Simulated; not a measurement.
## Nudged elastic band run: CH₆BNO

input.yaml

```yaml
crystal:
  periodic: [false, false, false]
  atoms:
    - { symbol: B, position_ang: [-1.191612, 0.821864, -0.660491] }
    - { symbol: "N", position_ang: [0.031039, 0.651387, -0.006227] }
    - { symbol: C, position_ang: [0.455446, -0.532209, 0.714628] }
    - { symbol: O, position_ang: [1.608455, -1.151268, 0.125099] }
    - { symbol: H, position_ang: [-1.414345, 1.850035, -1.228829] }
    - { symbol: H, position_ang: [-1.987636, -0.073884, -0.635455] }
    - { symbol: H, position_ang: [0.728315, 1.386268, -0.0221] }
    - { symbol: H, position_ang: [-0.400911, -1.213263, 0.762145] }
    - { symbol: H, position_ang: [0.775126, -0.282672, 1.727992] }
    - { symbol: H, position_ang: [1.396132, -1.456247, -0.776753] }
basis:
  gaussian: { orbitals: "6-31G" }
hamiltonian:
  xc: pbe0
neb:
  order_check: false
  images: 7
  f_tol: 0.03
  max_iterations: 60
  spring: 0.1
  final_atoms:
    - { symbol: B, position_ang: [-1.22177147, 0.82787195, -0.67311209] }
    - { symbol: "N", position_ang: [-0.00273216, 0.63371453, -0.01277315] }
    - { symbol: C, position_ang: [0.39976057, -0.58037246, 0.6688211] }
    - { symbol: O, position_ang: [1.1266118, -1.50652769, -0.15725814] }
    - { symbol: H, position_ang: [-1.41692313, 1.86415018, -1.23934287] }
    - { symbol: H, position_ang: [-2.04327691, -0.04133589, -0.6378361] }
    - { symbol: H, position_ang: [0.69607986, 1.36658288, -0.03065371] }
    - { symbol: H, position_ang: [-0.49326228, -1.12483242, 0.96893346] }
    - { symbol: H, position_ang: [0.98252438, -0.31925171, 1.56251082] }
    - { symbol: H, position_ang: [1.97299833, -1.11998838, -0.44928032] }
  initial_path:
    images:
      - { positions_ang: [[-1.191612, 0.821864, -0.660491], [0.031039, 0.651387, -0.006227], [0.455446, -0.532209, 0.714628], [1.608455, -1.151268, 0.125099], [-1.414345, 1.850035, -1.228829], [-1.987636, -0.073884, -0.635455], [0.728315, 1.386268, -0.0221], [-0.400911, -1.213263, 0.762145], [0.775126, -0.282672, 1.727992], [1.396132, -1.456247, -0.776753]] }
      - { positions_ang: [[-1.19997006, 0.82208017, -0.65554739], [0.02432613, 0.62460835, -0.02445906], [0.43484383, -0.55475144, 0.70587612], [1.53855871, -1.2151876, 0.09766221], [-1.39860004, 1.83913152, -1.23687054], [-2.01694661, -0.03891912, -0.59586751], [0.74417247, 1.33035386, -0.07020544], [-0.43495124, -1.21004914, 0.793812], [0.7933507, -0.29662152, 1.70271379], [1.51522512, -1.30063409, -0.71710517]] }
      - { positions_ang: [[-1.20832812, 0.82229634, -0.65060379], [0.01761326, 0.59782969, -0.04269113], [0.41424165, -0.57729387, 0.69712424], [1.46866242, -1.2791072, 0.07022543], [-1.38285509, 1.82822805, -1.24491207], [-2.04625722, -0.00395423, -0.55628002], [0.76002995, 1.27443972, -0.11831088], [-0.46899149, -1.20683528, 0.825479], [0.81157541, -0.31057104, 1.67743557], [1.63431824, -1.14502117, -0.65745735]] }
      - { positions_ang: [[-1.21668618, 0.82251251, -0.64566018], [0.01090039, 0.57105104, -0.06092319], [0.39363948, -0.59983631, 0.68837236], [1.39876613, -1.3430268, 0.04278864], [-1.36711013, 1.81732457, -1.25295361], [-2.07556784, 0.03101065, -0.51669252], [0.77588742, 1.21852558, -0.16641632], [-0.50303173, -1.20362142, 0.857146], [0.82980011, -0.32452056, 1.65215736], [1.75341135, -0.98940826, -0.59780952]] }
      - { positions_ang: [[-1.22504423, 0.82272868, -0.64071658], [0.00418751, 0.54427239, -0.07915526], [0.3730373, -0.62237874, 0.67962047], [1.32886983, -1.4069464, 0.01535185], [-1.35136517, 1.80642109, -1.26099514], [-2.10487845, 0.06597553, -0.47710503], [0.7917449, 1.16261144, -0.21452176], [-0.53707198, -1.20040756, 0.88881299], [0.84802482, -0.33847008, 1.62687915], [1.87250447, -0.83379534, -0.5381617]] }
      - { positions_ang: [[-1.22422604, 0.82401449, -0.64881545], [0.0024576, 0.56663292, -0.06255973], [0.37971812, -0.61187717, 0.67692063], [1.27830533, -1.43184172, -0.02780064], [-1.36775466, 1.82085337, -1.25558207], [-2.08947806, 0.03914768, -0.5172878], [0.76782864, 1.2136043, -0.16855474], [-0.52611955, -1.18151377, 0.90884311], [0.88164971, -0.33366549, 1.61078706], [1.89762794, -0.9053436, -0.51594136]] }
      - { positions_ang: [[-1.22340785, 0.82530031, -0.65691433], [0.00072768, 0.58899346, -0.0459642], [0.38639894, -0.6013756, 0.67422079], [1.22774082, -1.45673704, -0.07095314], [-1.38414415, 1.83528564, -1.25016901], [-2.07407768, 0.01231982, -0.55747056], [0.74391238, 1.26459716, -0.12258773], [-0.51516713, -1.16261999, 0.92887323], [0.9152746, -0.3288609, 1.59469498], [1.9227514, -0.97689186, -0.49372101]] }
      - { positions_ang: [[-1.22258966, 0.82658613, -0.66501321], [-0.00100224, 0.611354, -0.02936868], [0.39307976, -0.59087403, 0.67152094], [1.17717631, -1.48163237, -0.11410564], [-1.40053364, 1.84971791, -1.24475594], [-2.05867729, -0.01450803, -0.59765333], [0.71999612, 1.31559002, -0.07662072], [-0.5042147, -1.1437262, 0.94890334], [0.94889949, -0.32405631, 1.5786029], [1.94787486, -1.04844012, -0.47150067]] }
      - { positions_ang: [[-1.22177147, 0.82787195, -0.67311209], [-0.00273216, 0.63371453, -0.01277315], [0.39976057, -0.58037246, 0.6688211], [1.1266118, -1.50652769, -0.15725814], [-1.41692313, 1.86415018, -1.23934287], [-2.04327691, -0.04133589, -0.6378361], [0.69607986, 1.36658288, -0.03065371], [-0.49326228, -1.12483242, 0.96893346], [0.98252438, -0.31925171, 1.56251082], [1.97299833, -1.11998838, -0.44928032]] }
```

Run as:

```bash
$ dft run input.yaml --threads 1 --pin off --max-ram 2048MiB --backend cpu --events-out ev --progress --plain --runs-dir out
```

Output, in part (warnings, iteration lines, the closing report on the highest movable image, with atoms numbered from 0):

```
NEB end point (image 0): max|allowed force component| = 6.075e-3 eV/Å (the criterion of neb.relax_end_points is 1.000e-2)
NEB end point (image 8): max|allowed force component| = 1.346e-2 eV/Å (the criterion of neb.relax_end_points is 1.000e-2)
NEB iter   1: max|band force component| = 2.255e1 eV/Å  barrier→ = 2.1127 eV  barrier← = 1.9894 eV  Δτ_max = 0.1639 Å  (198 SCF iters)
NEB iter   2: max|band force component| = 1.074e0 eV/Å  barrier→ = 0.2036 eV  barrier← = 0.0804 eV  Δτ_max = 0.0979 Å  (178 SCF iters)
NEB iter   3: max|band force component| = 5.192e-1 eV/Å  barrier→ = 0.1711 eV  barrier← = 0.0478 eV  Δτ_max = 0.1361 Å  (168 SCF iters)
NEB iter   4: max|band force component| = 7.579e-1 eV/Å  barrier→ = 0.1702 eV  barrier← = 0.0469 eV  Δτ_max = 0.0689 Å  (180 SCF iters)
NEB iter   5: max|band force component| = 3.282e-1 eV/Å  barrier→ = 0.1645 eV  barrier← = 0.0412 eV  CI = image 4  Δτ_max = 0.0439 Å  (174 SCF iters)
NEB iter   6: max|band force component| = 1.799e-1 eV/Å  barrier→ = 0.1608 eV  barrier← = 0.0375 eV  CI = image 4  Δτ_max = 0.0293 Å  (178 SCF iters)
NEB iter   7: max|band force component| = 6.144e-2 eV/Å  barrier→ = 0.1601 eV  barrier← = 0.0368 eV  CI = image 4  Δτ_max = 0.0081 Å  (181 SCF iters)
NEB iter   8: max|band force component| = 2.731e-2 eV/Å  barrier→ = 0.1601 eV  barrier← = 0.0368 eV  CI = image 4  Δτ_max = 0.0000 Å  (310 SCF iters)
Total energy: -5340.47359811 eV, -196.2587848274 hartree
Atom 0 at    -1.161119     0.780710    -0.702312 Å, force    -0.000317    -0.001586     0.001823 eV/Å
Atom 1 at     0.028909     0.616002     0.019089 Å, force    -0.002890     0.006932    -0.006148 eV/Å
Atom 2 at     0.414541    -0.573051     0.750684 Å, force     0.002835    -0.003565    -0.002454 eV/Å
Atom 3 at     1.259612    -1.465167    -0.009717 Å, force    -0.001242    -0.004617     0.002538 eV/Å
Atom 4 at    -1.347500     1.807683    -1.286498 Å, force     0.000325     0.002757    -0.001303 eV/Å
Atom 5 at    -1.959519    -0.109692    -0.707654 Å, force    -0.002181    -0.002528    -0.001077 eV/Å
Atom 6 at     0.703473     1.370816     0.052293 Å, force     0.003545    -0.000060     0.003257 eV/Å
Atom 7 at    -0.483517    -1.133021     1.013175 Å, force     0.000500    -0.002784     0.001587 eV/Å
Atom 8 at     0.941074    -0.287028     1.668136 Å, force     0.000687     0.002520     0.002741 eV/Å
Atom 9 at     1.604054    -1.007241    -0.797187 Å, force    -0.001262     0.002930    -0.000963 eV/Å
Dipole moment:     0.220906     0.421232     0.062816 e Å
```

It converged. Another band between the same ends (7 images) ends at a top of the same energy, where a vibrational analysis finds 1 clearly imaginary mode. Limits of this set-up: no polarisation functions.

Final band (atoms are numbered from 1 in the order of the input):

```csv
image,path coordinate (Å),energy (eV),dihedral N2–C3–O4–H10 (°)
0,0.00,0.000,-63
1,0.24,0.014,-50
2,0.46,0.068,-30
3,0.69,0.134,-8
4,0.90,0.160,14
5,1.09,0.148,32
6,1.27,0.131,48
7,1.45,0.124,59
8,1.62,0.123,64
```

Time of the run: 120 s on 1 thread of Arm Neoverse V1 (shared host), peak memory 0.11 GiB.
